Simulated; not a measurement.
Starting geometry of a relaxation: [NbH4]+, start shape: tetrahedral.

```xyz
5

Nb     0.0000     0.0000     0.0000
H      0.0000     0.0000     1.9241
H      1.8140     0.0000    -0.6414
H     -0.9070     1.5710    -0.6414
H     -0.9070    -1.5710    -0.6414
```
Charge +1, spin multiplicity 1.

Calculation: PBE-D3(BJ)/def2-TZVP with def2 ECPs, restricted.

After 4 energy evaluations the energy has fallen by 17.8 kcal/mol and the intended bonds are there, in a shape that is tetrahedral. The end point (Td): minimum.

Final geometry:
Bonds (Å): Nb1–H2 1.733, Nb1–H3 1.733, Nb1–H4 1.733, Nb1–H5 1.733; angles (°): H2–Nb1–H3 109.5, H2–Nb1–H4 109.5, H2–Nb1–H5 109.5, H3–Nb1–H4 109.5, H3–Nb1–H5 109.5, H4–Nb1–H5 109.5.

Bonds are judged by distance (1.2 times the sum of covalent radii, 1.32 for bridging hydrogen, 1.5 where pieces are held stiffly; atoms across a flat four-ring of two O, N, S or halogen bridges, and doubly bridged s-block atoms, are not joined).
